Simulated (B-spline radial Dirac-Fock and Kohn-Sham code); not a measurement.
**Two-hole binding energies of Rn**

System: the Rn atom in the configuration 1s2 2s2 2p6 3s2 3p6 3d10 4s2 4p6 4d10 4f14 5s2 5p6 5d10 6s2 6p6.

Model: Dirac-Fock energy differences between relaxed states, corrected for Breit and QED terms. Program: a radial B-spline solver. U is the two-hole binding energy less the two single-hole energies, the effective repulsion of the holes after relaxation. Each two-hole energy is an average over J within one jj subconfiguration.

```csv
holes,E(a) (eV),E(b) (eV),E(ab) (eV),U (eV)
1s⁻²,98398.0,98398.0,198581.9,1785.9
1s⁻¹ 3p1/2⁻¹,98398.0,4164.1,102723.8,161.7
1s⁻¹ 3p3/2⁻¹,98398.0,3543.2,102071.2,130.0
2s⁻²,18061.4,18061.4,36403.8,281.0
2p1/2⁻²,17336.5,17336.5,35043.5,370.5
2p3/2⁻²,14617.6,14617.6,29517.2,282.0
2p1/2⁻¹ 3s⁻¹,17336.5,4489.5,21940.3,114.4
2s⁻¹ 3d5/2⁻¹,18061.4,2893.0,21070.1,115.8
2p3/2⁻¹ 3d3/2⁻¹,14617.6,3021.0,?,?
3p1/2⁻¹ 3p3/2⁻¹,4164.1,3543.2,7784.5,77.2
4d3/2⁻²,571.4,571.4,1176.0,33.1
4d5/2⁻²,542.1,542.1,1116.9,32.7
4f7/2⁻²,229.6,229.6,491.9,32.8
5d5/2⁻²,51.03,51.03,116.9,14.9
```

Q: Give the missing two-hole energy and U.

A: E(ab) = 17762.1 eV and U = 123.5 eV.

Values without a named source are computed, but for edge energies of neutral atoms, which are taken from tables.
